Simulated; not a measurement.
Species: Zn phthalocyanine, charge 0, multiplicity 1, gas phase. Level: B3LYP-D3(BJ)/def2-SVP // PBE-D3(BJ)/def2-SVP. B3LYP has the VWN-RPA correlation part, as in Gaussian. The geometry has D4h symmetry (within 0.05 Å) and had no frequency check at the DFT level, so a distortion to lower symmetry isn't ruled out. 1 Ha = 27.2114 eV.

```
state (all at the geometry of the parent)  total energy (Ha)
-----------------------------------------  -----------------
parent, N electrons                              -3445.38347
N − 1 electrons                                  -3445.15404
N + 1 electrons                                  -3445.45392
```

Q: Work out the vertical ionisation energy, the vertical electron affinity, and from them the chemical potential μ = −(IE + EA)/2, the hardness η = IE − EA and the electrophilicity μ²/(2η).

A: IE = E(N − 1) − E(N) = 0.22943 Ha = 6.24 eV. EA = E(N) − E(N + 1) = 0.07045 Ha = 1.92 eV. Both are measured against an electron at rest far away. Fundamental gap IE − EA = 4.32 eV. The basis has no diffuse functions, which puts the anion too high, so the affinity is too small and the gap too large. μ = −(6.24 + 1.92)/2 = -4.08 eV. η = 4.32 eV. μ²/(2η) = 1.93 eV.
